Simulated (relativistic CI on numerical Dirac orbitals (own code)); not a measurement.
**U+: what numerical and physical settings do to a radial Dirac CI calculation**

Reference input:

```
atom U  Z=92  charge=1  electrons=91
nucleus A=238  rms_radius_fm=5.8571
hamiltonian dirac-coulomb  breit=on  qed=on  c_scale=1
orbitals kli  potential=per-configuration
slater_scale 1
correlation none
mixing on
grid step=0.0125 r_max=161.8
scf mixing=0.4 start=green max_iterations=150 tolerance=2e-08 node_fill=0.05
configurations
  [Rn] 5f3 7s2
  [Rn] 5f2 6d 7s2
  [Rn] 5f 6d2 7s2
end
```

Computed lowest total energy -27988.09833 Ha, first excitation 4130.6 cm⁻¹, 50 SCF steps. Runs with settings changed; * marks those that are bad on purpose:

| Changed | Outcome | Lowest level | ΔE (Ha) | First excitation (cm⁻¹) | SCF steps | Message |
| --- | --- | --- | --- | --- | --- | --- |
| grid step 0.03, Breit term off | converged | 5f³ ⁴I°9/2 | -37.6 | 4357.7 | 51 |  |
| grid step 0.006 | converged | 5f³ ⁴I°9/2 | -0.000237 | 4130.6 | 52 |  |
| iteration limit 30 | converged | 5f³ ⁴I°9/2 | 0 | 4130.6 | 50 |  |
| grid step 0.02 | converged | 5f³ ⁴I°9/2 | 0.000247 | 4130.6 | 54 |  |
| charge 0 * | refused |  |  |  | 0 | configuration [Rn] 5f3 7s2 has 91 electrons, the ion has 92 |
| configuration list: extra electron * | refused |  |  |  | 0 | configuration [Rn] 5f 6d2 7s2 8s has 92 electrons, the ion has 91 |

With so few configurations and no correlation, terms lie too far apart (by 10 to 50 % near neutrality), their order can be wrong, and levels of other configurations are missing.
